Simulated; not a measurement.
The same substitution along the group F, Cl, Br.

Gas-phase electronic energies from the program, PBE0-D4/def2-TZVP geometries. CCSD(T)/CBS is the MP2 limit (def2-TZVPP, def2-QZVPP) plus CCSD(T) − MP2 in def2-TZVPP, frozen cores. DFT in def2-TZVPP. For Br, Mg outer-core shells are correlated without core-valence functions, which leaves a few kJ/mol of doubt a bond. Scalar relativity is left out up to krypton. Each species was taken in one conformer, which may not be the lowest.

```json
{"reaction": "`CCC(C)F` + `C[CH2][Mg][OH]` → `C[CH2][Mg][O]C` + `CCCF`", "r2SCAN-D4 (kJ/mol)": "75"}
{"reaction": "`CCC(C)Cl` + `C[CH2][Mg][OH]` → `C[CH2][Mg][O]C` + `CCCCl`", "r2SCAN-D4 (kJ/mol)": "67"}
{"reaction": "`CCC(C)Br` + `C[CH2][Mg][OH]` → `C[CH2][Mg][O]C` + `CCCBr`", "r2SCAN-D4 (kJ/mol)": "66"}
```

**Question.** Give the CCSD(T)/CBS values in the same order. (Best estimate.)

**Answer.** The program gave: 78, 72, 71 kJ/mol.

Largest T1 diagnostic: 0.010, for `C[CH2][Mg][O]C`.

Wall-clock times of runs on species here: CCSD(T)/def2-TZVPP single point (8 runs), 15 s to 7.6 min each. They ran on 2 to 4 threads of various AMD EPYC, Arm Neoverse and Intel Xeon processors (where recorded), plus one NVIDIA H100 GPU for one of the runs. Some shared hosts and GPUs; development build.
